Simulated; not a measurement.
The numbers below are computed, except where a source is named.
Ionisation ladder of radon, from Rn XXIII to Rn XLIV. Each ion is in the ground configuration listed by NIST, and IE = E(next ion) - E(this ion). Code: a radial shooting solver on a logarithmic mesh with Libxc functionals. Model: scalar-relativistic Kohn-Sham, PBE, spin-unpolarised, spherical densities, point nucleus.

species	configuration	E (hartree)	IE, Delta-SCF (eV)	-e(HOMO) (eV)	HOMO	IE, NIST (eV)	kind	error (eV)
Rn XXIII	[Kr] 4d10 4f14 5s2 5p2	-23368.9963	601.95	587.72	5p	640	theory	-38.1
Rn XXIV	[Kr] 4d10 4f14 5s2 5p1	-23346.8751	631.40	617.05	5p	680	theory	-48.6
Rn XXV	[Kr] 4d10 4f14 5s2	-23323.6715	751.70	735.99	5s	760	theory	-8.3
Rn XXVI	[Kr] 4d10 4f14 5s1	-23296.0470	784.19	768.33	5s	800	theory	-15.8
Rn XXVII	[Kr] 4d10 4f14	-23267.2285	903.25	876.34	4f	850	theory	+53.2
Rn XXVIII	[Kr] 4d10 4f13	-23234.0348	958.25	930.77	4f	920	theory	+38.2
Rn XXIX	[Kr] 4d10 4f12	-23198.8199	1014.4	986.37	4f	980	theory	+34.4
Rn XXX	[Kr] 4d10 4f11	-23161.5412	1071.7	1043.1	4f	1050	theory	+21.7
Rn XXXI	[Kr] 4d10 4f10	-23122.1570	1130.1	1101.0	4f	1110	theory	+20.1
Rn XXXII	[Kr] 4d10 4f9	-23080.6258	1189.7	1160.0	4f	1180	theory	+9.7
Rn XXXIII	[Kr] 4d10 4f8	-23036.9067	1250.3	1220.1	4f	1250	theory	+0.3
Rn XXXIV	[Kr] 4d10 4f7	-22990.9595	1312.0	1281.3	4f	1310	theory	+2.0
Rn XXXV	[Kr] 4d10 4f6	-22942.7442	1374.8	1343.6	4f	1390	theory	-15.2
Rn XXXVI	[Kr] 4d10 4f5	-22892.2215	1438.6	1406.9	4f	1460	theory	-21.4
Rn XXXVII	[Kr] 4d10 4f4	-22839.3523	1503.5	1471.3	4f	1520	theory	-16.5
Rn XXXVIII	[Kr] 4d10 4f3	-22784.0981	1569.5	1536.8	4f	1590	theory	-20.5
Rn XXXIX	[Kr] 4d10 4f2	-22726.4208	1636.4	1603.3	4f	1660	theory	-23.6
Rn XL	[Kr] 4d10 4f1	-22666.2826	1704.4	1670.8	4f	1720	theory	-15.6
Rn XLI	[Kr] 4d10	-22603.6462	2050.4	2019.6	4d	2033	theory	+17.4
Rn XLII	[Kr] 4d9	-22528.2958	2115.1	2084.1	4d	2094	theory	+21.1
Rn XLIII	[Kr] 4d8	-22450.5666	2180.4	2149.1	4d	2158	theory	+22.4
Rn XLIV	[Kr] 4d7	-22370.4371	2246.3	2214.8	4d	2227	theory	+19.3

Reference values: NIST Atomic Spectra Database (exp. = measured, semi-emp. = semi-empirical, theory = theoretical value adopted there). The ionisation energy per charge of the ion left behind rises most, in proportion, at Rn XLI ([Kr] 4d10), from 42.611 to 50.009 eV. Spin polarisation and multiplet splitting are left out, so open shells lie too high by an amount that depends on their filling. Spin-orbit splitting is averaged out at the scalar-relativistic level.

Beside tabulated values, note that spin-unpolarised runs miss the spin-polarisation part of the exchange energy of open shells, and scalar-relativistic runs lack spin-orbit coupling.

Timing: 23 timed runs behind this needed 0.15 to 0.2 s of wall time each (median 0.16 s), on one thread (processor not recorded).
